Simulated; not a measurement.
C12H18NiO4⁻, that is Ni(3-Meacac)2 with one electron more. Total charge -1; doublet. Geometry PBE-D4/def2-SVP, that of the neutral triplet; atoms count from 1.

```xyz
35

Ni    0.006   -0.053    0.009
O     0.889   -0.711    1.564
C     2.046   -0.391    2.022
C     2.432   -1.119    3.297
C     2.928    0.555    1.425
C     4.273    0.862    2.046
C     2.570    1.232    0.222
C     3.542    2.223   -0.386
O     1.471    1.090   -0.423
H     3.361   -1.710    3.165
H     2.608   -0.411    4.133
H     1.609   -1.802    3.574
H     4.387    1.940    2.289
H     5.118    0.602    1.371
H     4.437    0.306    2.987
H     3.105    2.636   -1.313
H     4.514    1.742   -0.622
H     3.762    3.053    0.316
O    -0.623   -1.238   -1.344
C    -1.809   -1.342   -1.827
C    -1.947   -2.398   -2.910
C    -2.928   -0.561   -1.422
C    -4.288   -0.764   -2.056
C    -2.799    0.431   -0.405
C    -4.016    1.237    0.001
O    -1.722    0.726    0.225
H    -2.680   -3.180   -2.625
H    -2.291   -1.958   -3.868
H    -0.961   -2.871   -3.066
H    -4.661    0.158   -2.552
H    -5.060   -1.052   -1.310
H    -4.277   -1.556   -2.825
H    -3.730    1.951    0.793
H    -4.827    0.579    0.377
H    -4.436    1.795   -0.861
```

Single mean-field runs in def2-TZVP are fitted with def2-universal-jkfit. The charge -1 doublet is spin-contaminated (final ⟨S²⟩ up to 0.94, 0.75 for a pure state). The highest occupied level of the charge -1 doublet lies above zero (up to 0.49 eV). Energy differences disagree on whether the electron is bound (positive means bound): 0.13 eV (vertical, against the charge 0 triplet, at PBE0-D4/def2-TZVP), but -0.06 eV at r2SCAN0-D4/def2-TZVP.

(1) Estimate the Mulliken populations of the heavy atoms from the PBE0/def2-TZVP orbitals of the program.

(2) Where does the spin sit?

(3) And the Mayer bond orders between heavy atoms (over 0.3)?

Results:

(1) 
| atom | charge (e) | spin (α − β) | d electrons |
| --- | --- | --- | --- |
| Ni1 | 0.45 | 1.20 | 8.73 |
| O2 | -0.46 | 0.02 | – |
| C3 | 0.31 | -0.09 | – |
| C4 | -0.40 | 0.01 | – |
| C5 | -0.20 | 0.04 | – |
| C6 | -0.40 | 0.00 | – |
| C7 | 0.27 | -0.09 | – |
| C8 | -0.36 | 0.01 | – |
| O9 | -0.45 | 0.02 | – |
| O19 | -0.46 | 0.02 | – |
| C20 | 0.31 | -0.09 | – |
| C21 | -0.40 | 0.01 | – |
| C22 | -0.20 | 0.04 | – |
| C23 | -0.40 | 0.00 | – |
| C24 | 0.27 | -0.09 | – |
| C25 | -0.36 | 0.01 | – |
| O26 | -0.45 | 0.02 | – |
Mulliken values depend strongly on the basis.

(2) Summed by element: Ni 1.20, O 0.08, C -0.25, H -0.03, of 1 unpaired in all. Largest on single atoms: Ni1 1.20, C24 -0.09, C7 -0.09.

(3) Ni1–O2 0.43 (1.91 Å); Ni1–O9 0.43 (1.91 Å); Ni1–O19 0.43 (1.91 Å); Ni1–O26 0.43 (1.91 Å); O2–C3 1.55 (1.28 Å); C3–C4 0.98 (1.52 Å); C3–C5 1.30 (1.42 Å); C5–C6 0.94 (1.51 Å); C5–C7 1.28 (1.43 Å); C7–C8 1.02 (1.51 Å); C7–O9 1.57 (1.28 Å); O19–C20 1.56 (1.28 Å); C20–C21 0.98 (1.52 Å); C20–C22 1.31 (1.42 Å); C22–C23 0.94 (1.51 Å); C22–C24 1.28 (1.43 Å); C24–C25 1.02 (1.51 Å); C24–O26 1.57 (1.28 Å).
